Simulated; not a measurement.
Values are calculated unless marked as measured or tabulated.
Q: These are the eigenvalues of the occupied orbitals of an atom or ion with whole-number occupations (hartree). Code: a radial shooting solver on a logarithmic mesh with Libxc functionals. Model: scalar-relativistic Kohn-Sham, PBE, spin-unpolarised, spherical densities, finite nucleus; Fermi nuclear charge, rms radius of each element as measured or else 0.836 A^(1/3) + 0.57 fm.

1s: -4855.450
2s: -928.7697
2p: -757.2808
3s: -240.2809
3p: -193.2505
3d: -155.6300
4s: -64.86465
4p: -49.52735
4d: -35.21008
4f: -20.46164
5s: -16.56565
5p: -11.68682
5d: -6.84227
6s: -4.16751
6p: -2.90688
5f: -2.37467

Which element is it, and in what charge state? The configuration may be excited.

A: Z = 97, berkelium, charge +5: Bk5+ in [Rn] 5f6. The list shows which subshells hold electrons but not how many an open one holds; the 1s level, -4855.5 hartree, gives Z - s = 98.5 by -(Z - s)^2/2, which with screening and relativity narrows Z to a few neighbours, and the depths of the outer levels then fix element, charge and occupations together.

Run time: the run behind this took 0.12 s of wall time on one thread (processor not recorded).
